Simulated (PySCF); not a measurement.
A PySCF script (with the pyscf-properties extension) for the NMR shieldings of AsBH8OSi, on a GFN2-xTB geometry:

```python
import basis_set_exchange as bse
import numpy as np
from pyscf import gto, dft
from pyscf.prop import nmr

atoms = """
Si   -1.937262    0.416242    0.200419
O    -1.125213   -0.538571   -0.822419
B    -0.208453   -1.438872   -1.078974
As    1.833426    0.651788    1.080726
H    -3.330329    0.193097   -0.186803
H    -1.707385    0.067722    1.608128
H    -1.439650    1.761086   -0.101521
H     0.393890   -1.948669   -0.192863
H     0.002045   -1.728461   -2.200836
H     1.788881    0.683353   -0.410377
H     3.144296   -0.070104    1.012524
H     2.586952    1.950702    1.065968
"""
names = dict.fromkeys(["Si", "O", "B", "As", "H"], "pcSseg-1")
basis = {el: gto.basis.parse(bse.get_basis(n, elements=[el], fmt="nwchem")) for el, n in names.items()}
mol = gto.M(atom=atoms, basis=basis, charge=0, verbose=0)
mf = dft.RKS(mol, xc="PBE0")
mf.grids.level = 2
mf.grids.alignment = dft.numint.BLKSIZE   # the property module wants whole blocks of grid points
mf.conv_tol = 1e-9
mf.kernel()

calc = nmr.RKS(mf)   # GIAO
C = mf.mo_coeff
Co = C[:, mf.mo_occ > 0]
resp = mf.gen_response(singlet=True, hermi=2)
def vind(x):   # induced exchange potential for any number of trial vectors
    d = np.einsum("pi,xij,qj->xpq", C, 2 * x.reshape(-1, C.shape[1], Co.shape[1]), Co, optimize=True)
    return np.einsum("xpq,pi,qj->xij", resp(d - d.transpose(0, 2, 1)), C, Co, optimize=True).ravel()
mo1, _ = nmr.rhf.solve_mo1(calc, with_cphf=vind)
sigma = calc.kernel(mo1)
for i, s in enumerate(sigma):   # ppm
    print("%2d %-2s %9.2f" % (i, mol.atom_pure_symbol(i), np.trace(s) / 3))
```

**Question.** What does it print?

**Answer.** 
```
 0 Si    389.10
 1 O     149.47
 2 B      54.16
 3 As   1972.16
 4 H      26.41
 5 H      26.18
 6 H      26.53
 7 H      26.26
 8 H      26.32
 9 H      30.01
10 H      29.54
11 H      29.52
```

These numbers come from an equivalent density-fitted implementation of the same equations, which agrees with the script to about 0.01 ppm for H and up to a few tenths of a ppm for heavy atoms, so last digits may differ.

Relativistic effects, spin–orbit coupling among them, are left out; they matter for As and for the light atoms bonded to it.

Size and cost of the density-fitted run: 139 basis functions, 35 s wall time on 1 thread of an Arm Neoverse N1, shared host; peak memory 0.66 GiB.
